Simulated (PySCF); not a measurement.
CCl3, SMILES [C+](Cl)(Cl)Cl, charge +1. Heavy atoms are numbered as in [C+:1]([Cl:2])([Cl:3])[Cl:4].

The structure is a stationary point at r2SCAN-D4/def2-SVP.

Level of theory: B3LYP/def2-TZVPD (PySCF).

Mulliken values depend strongly on the basis, most of all with diffuse functions as here. ESP charges are fitted to the potential on shells at 1.4 to 2.0 van der Waals radii. Atomic charges (e), one atom of each kind:

```json
[
 {"atom": "C1", "Mulliken": "0.71", "ESP fit": "-0.17", "meta-Löwdin": "0.07", "IAO": "0.00"},
 {"atom": "Cl2", "Mulliken": "0.10", "ESP fit": "0.40", "meta-Löwdin": "0.31", "IAO": "0.33"}
]
```
